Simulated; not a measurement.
A set of 12 reactions (group exchange), with CCSD(T)/CBS values in kJ/mol:

| reaction | ΔE |
| --- | --- |
| `FC[CH](Cl)[GeH3]` + CH₄ → `C[CH](Cl)[GeH3]` + `CF` | 15.9 |
| `[SiH3][SiH]1C=N1` + `C[SiH3]` → `C[SiH2][SiH]1C=N1` + SiH₄ | -0.6 |
| `B[SiH](N)[SiH2]F` + `C1[SiH2][SiH2]1` → `F[SiH2][SiH]1C[SiH2]1` + `B[SiH2]N` | -13.4 |
| `C=COB(O)Cl` + `NC[SeH]` → `C=CC(N)[SeH]` + `OB(O)Cl` | -55.5 |
| `[CH3][Al]([NH2])[SH]` + `N=CF` → `[CH3][Al]([NH2])[C](=N)F` + H₂S | 99.2 |
| `[SiH3][O][In]([SH])[O][SiH3]` + `[AlH2][O][SiH2][AlH2]` → `[AlH2][SiH2][O][AlH][SiH3]` + `[OH][In]([SH])[O][SiH3]` | 41.5 |
| `C[SiH2]BBr` + `OCO` → `C[SiH2]O` + `OCBBr` | -159.7 |
| `C[NH][GeH2][F]` + `C1=CC1` → `[F][GeH2][C]1=CC1` + CH₃NH₂ | 11.5 |
| `[CH3][GeH2][AlH][C]#N` + `C#COC` → `C#C[O][GeH2][CH3]` + `[CH3][AlH][C]#N` | -115.1 |
| `C[SiH2]C[S][AlH2]` + `CCOC(F)(F)F` → `C[SiH2]OC(F)(F)F` + `CCC[S][AlH2]` | -161.8 |
| `CCCBN` + CH₄ → `CBN` + `CCC` | -5.1 |
| `FC(F)C(F)(F)F` + `CC#N` → `N#CCC(F)(F)F` + `FCF` | 3.7 |

Calculated with an electronic-structure code (gas phase, PBE0-D4/def2-TZVP geometries, no zero-point term in ΔE). CBS: MP2 limit from def2 TZ/QZ plus the TZ coupled-cluster correction, frozen cores. This one scheme is used for every species. Functionals use def2-TZVPP. B3LYP here is the variant with VWN-RPA as its local correlation; programs differ in this. def2 core potentials past Kr. For Br, Ge, In, Se outer-core shells are correlated without core-valence functions, which leaves a few kJ/mol of doubt a bond. Scalar relativity is left out up to krypton. Each species was taken in one conformer, which may not be the lowest. Close contacts that the SMILES don't draw, and that count in the energies: H···Al 1.82 Å in `[AlH2][SiH2][O][AlH][SiH3]`.

Question: Give the mean, mean absolute and largest difference (level minus CCSD(T)/CBS, kJ/mol) for: PBE-D4, r2SCAN-D4, PBE0-D4, PBE0, B3LYP, HF/def2-TZVPP, MP2/def2-TZVPP, SCS-MP2/def2-TZVPP, CCSD/def2-TZVPP, CCSD(T)/def2-TZVPP, HF/def2-QZVPP, MP2/def2-QZVPP, MP2/CBS(def2), CCSD/CBS(def2). (An estimate is asked.)

Answer: Computed: 
```tsv
level	mean	mean absolute	largest
PBE-D4	0.1	10.3	-51.8
r2SCAN-D4	0.0	5.1	-26.3
PBE0-D4	0.6	7.4	-35.6
PBE0	1.2	7.4	-30.0
B3LYP	3.4	5.8	24.1
HF/def2-TZVPP	8.2	13.6	95.6
MP2/def2-TZVPP	-1.8	4.3	-11.1
SCS-MP2/def2-TZVPP	0.3	4.3	27.0
CCSD/def2-TZVPP	1.7	2.6	17.6
CCSD(T)/def2-TZVPP	0.7	1.5	5.1
HF/def2-QZVPP	8.1	14.4	98.7
MP2/def2-QZVPP	-2.1	4.6	-12.0
MP2/CBS(def2)	-2.4	4.6	-12.3
CCSD/CBS(def2)	1.1	2.3	14.4
```

The largest T1 diagnostic in the set is 0.017, for `[SiH3][SiH]1C=N1` (customary mark 0.02).

CCSD(T)/CBS is a level of theory with its own doubt, and the functionals carry their triple-zeta basis error, so these figures describe this set and don't rank the functionals.

Wall times of runs on species here (3 to 15 atoms): PBE-D4/def2-TZVPP single point (47 runs), 0.2 to 8.5 s each on 2 to 4 threads, plus one NVIDIA H100 GPU for 3 of the runs; r2SCAN-D4/def2-TZVPP single point (47 runs), 0.45 to 17 s each on 2 to 4 threads, plus one NVIDIA H100 GPU for 3 of the runs; PBE0-D4/def2-TZVP relaxation (47 runs), 0.6 s to 3.3 min each on 2 to 4 threads, plus one NVIDIA H100 GPU for 5 of the runs; PBE0-D4/def2-TZVP vibrational analysis (31 runs), 1.7 s to 5 min each on 2 to 4 threads, plus one NVIDIA H100 GPU for 2 of the runs. They ran on various AMD EPYC, Arm Neoverse and Intel Xeon processors (where recorded). Some hosts and some GPUs were shared with other jobs. The program was a development build.
